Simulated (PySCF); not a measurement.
# Pauling's electronegativity from computed bond energies: partners of At

PBE in PySCF with def2-SVP on every atom (core potentials on Rb, Cs, At), for the lowest determinant that a PBE0 search found; no spin–orbit coupling. De of At2 is 1.92 eV.

```json
{"B": "K", "De(B₂) (eV)": "0.59", "De(AtB) (eV)": "3.09"}
{"B": "Rb", "De(B₂) (eV)": "0.53", "De(AtB) (eV)": "3.10"}
{"B": "Cs", "De(B₂) (eV)": "0.48", "De(AtB) (eV)": "3.22"}
{"B": "F", "De(B₂) (eV)": "2.42", "De(AtB) (eV)": "3.07"}
```

Q: With Δ = De(AtB) − [De(At₂) + De(B₂)]/2, give Δ and the electronegativity difference √(Δ/eV).

A: 

```tsv
B	Δ (eV)	√Δ
K	1.83	1.35
Rb	1.88	1.37
Cs	2.02	1.42
F	0.90	0.95
```

The rule was made for single bonds and measured bond energies; here it is fed with computed well depths. With the arithmetic mean Δ turns negative when the two homonuclear bonds differ much, as for alkali hydrides.

Closed-shell solutions of metal pairs were not tested for spin polarisation, which can lower them a little. Weak bonds: Cs2. Basis-set superposition, not corrected here, can be much of De in a small basis, most of all at correlated wavefunction levels. Functionals without a dispersion term scatter widely for such bonds, and LDA overbinds them. These are scalar-relativistic numbers at best; spin–orbit coupling would shift them, the dissociation energy most.
